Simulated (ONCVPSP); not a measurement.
**Plane-wave convergence, ONCV potential for Se (Z = 34)**

ONCVPSP 4.0.1 input, shortened (lines: element, Z, core and valence counts, functional; n l f; lmax; l rc ep ncon nbas qcut; lloc lpopt rc5 dvloc0; l nproj debl; icmod fcfact rcfact), LDA (Perdew-Zunger), scalar-relativistic:

```
  Se 34.00    6    2        3      upf
    1    0    2.00
    2    0    2.00
    2    1    6.00
    3    0    2.00
    3    1    6.00
    3    2   10.00
    4    0    2.00
    4    1    3.00
    2
    0    1.65    0.00    4    9    4.30
    1    1.45    0.00    3    8    5.00
    2    1.45    0.24    5   10    7.30
    1    5    1.45    0.00
    0    2    2.30
    1    0    0.40
    2    1    2.50
    0    0.00    0.00
```

For each optimised wave give the share of its norm inside rc, the residual kinetic energy above qcut (Ha) and the cutoffs (Ha) for errors of 10, 1, 0.1 and 0.01 mHa per electron.

| wave | norm inside rc | residual KE | 10 mHa | 1 mHa | 0.1 mHa | 0.01 mHa |
| --- | --- | --- | --- | --- | --- | --- |
| 4s | 0.490 | 2.2e-03 | 7.2 | 15.6 | 77.4 | 91.5 |
| s projector 2 | 0.079 | 3.3e-03 | 7.8 | 12.0 | 34.4 | 78.3 |
| 4p | 0.202 | 3.5e-04 | 3.6 | 10.7 | 21.2 | 67.8 |
| d projector 1 | 0.113 | 7.9e-03 | 25.6 | 148.0 | 179.2 | 196.4 |

The occupied waves need 16 Ha and 77 Ha for 1 and 0.1 mHa. The cutoffs count occupied waves only; projector 1 of the d channel, the hardest unoccupied one, needs 148 Ha at the loose tolerance. Note: ghosts flagged at negative energy: d at -83.0 eV; no localised positive-energy state flagged. A true bound ghost makes a file unfit for plane-wave use.

Cost: the ONCVPSP run behind this took 2.3 s on one thread (processor not recorded).
